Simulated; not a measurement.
Reactions of GeH$_{7}$NSSi (`N[SiH2][S][GeH3]`).

Program: an electronic-structure code. Geometries: PBE0-D4/def2-TZVP. ΔE: electronic, gas phase. CCSD(T)/CBS is the MP2 limit (def2-TZVPP, def2-QZVPP) plus CCSD(T) − MP2 in def2-TZVPP, frozen cores. This one scheme is used for every species. DFT in def2-TZVPP. For Ge outer-core shells are correlated without core-valence functions, which leaves a few kJ/mol of doubt a bond. Scalar relativity is left out up to krypton. Each species was taken in one conformer, which may not be the lowest.

```
                                                                       reaction  PBE0-D4 (kJ/mol)  PBE-D4 (kJ/mol)  MP2/CBS(def2) (kJ/mol)
`N[SiH2][S][GeH3]` + `[NH2][GeH2][OH]` → `N[SiH2][O][GeH2][NH2]` + `[SH][GeH3]`               -51              -48                     -54
                         `N[SiH2][S][GeH3]` + CH₃OH → `CO[SiH2][S][GeH3]` + NH₃               -40              -40                     -45
                     `N[SiH2][S][GeH3]` + `FBF` → `N[SiH2]B(F)F` + `[SH][GeH3]`               100               95                     120
                     `N[SiH2][S][GeH3]` + ethylene → `C=C[SiH2][S][GeH3]` + NH₃                43               40                      45
                           `N[SiH2][S][GeH3]` + PH₃ → `N[SiH2]P` + `[SH][GeH3]`                53               51                      63
                      `N[SiH2][S][GeH3]` + SiH₄ → `[SiH3][SiH2][S][GeH3]` + NH₃                41               35                      59
                           `N[SiH2][S][GeH3]` + HCl → `Cl[SiH2][S][GeH3]` + NH₃               -44              -44                     -45
                                     `N[SiH2][S][GeH3]` → `N[SiH2]S` + `[GeH2]`               230              220                     243
                            `N[SiH2][S][GeH3]` + H₂O → `O[SiH2][S][GeH3]` + NH₃               -39              -40                     -39
             `N[SiH2][S][GeH3]` + `C[SiH2]O` → `C[SiH2]O[SiH2]N` + `[SH][GeH3]`               -47              -42                     -50
```

(1) Give the CCSD(T)/CBS values in the same order. (Estimate.)

Largest T1 diagnostic: 0.013, for `FBF`.

## Answers

(1) Computed: -59, -44, 107, 46, 58, 52, -42, 223, -40, -55 kJ/mol.

Wall times of runs on species here (2 to 14 atoms): PBE-D4/def2-TZVPP single point (23 runs), 0.25 to 10 s each on 2 to 4 threads, plus one NVIDIA H100 GPU for 3 of the runs; CCSD(T)/def2-QZVPP single point (10 runs), 0.95 to 87 s each on 2 threads, plus one NVIDIA H100 GPU for 2 of the runs; MP2/def2-QZVPP single point (13 runs), 4.7 to 70 s each on 2 to 4 threads, plus one NVIDIA H100 GPU for 3 of the runs; PBE0-D4/def2-TZVP vibrational analysis (18 runs), 0.8 s to 6.4 min each on 2 to 4 threads, plus one NVIDIA H100 GPU for one of the runs. They ran on various AMD EPYC and Arm Neoverse processors (where recorded). Some hosts and some GPUs were shared, and the program was a development build.
